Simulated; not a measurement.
The numbers below are computed, except where a source is named.
Po+, configuration [Hg] 6p3. Code: a radial shooting solver on a logarithmic mesh with Libxc functionals. Model: scalar-relativistic Kohn-Sham, PBE, spin-polarised, spherical densities, finite nucleus; open shells are filled with parallel spins first (spin-orbit coupling, left out, can overturn this in heavy ions); Fermi nuclear charge, rms radius 5.5628 fm.

X-ray form factor f0, the Fourier transform of the density (f0(0) = 83):

| sin(theta)/lambda (1/angstrom) | f0 (electrons) |
|---|---|
| 0.05 | 81.893 |
| 0.1 | 78.969 |
| 0.15 | 75.074 |
| 0.2 | 70.929 |
| 0.25 | 66.904 |
| 0.3 | 63.114 |
| 0.4 | 56.261 |
| 0.5 | 50.337 |
| 0.6 | 45.299 |
| 0.8 | 37.378 |
| 1 | 31.292 |
| 1.25 | 25.269 |
| 1.5 | 20.784 |
| 2 | 15.632 |

The calculation behind this took 0.39 s on one thread (processor not recorded).
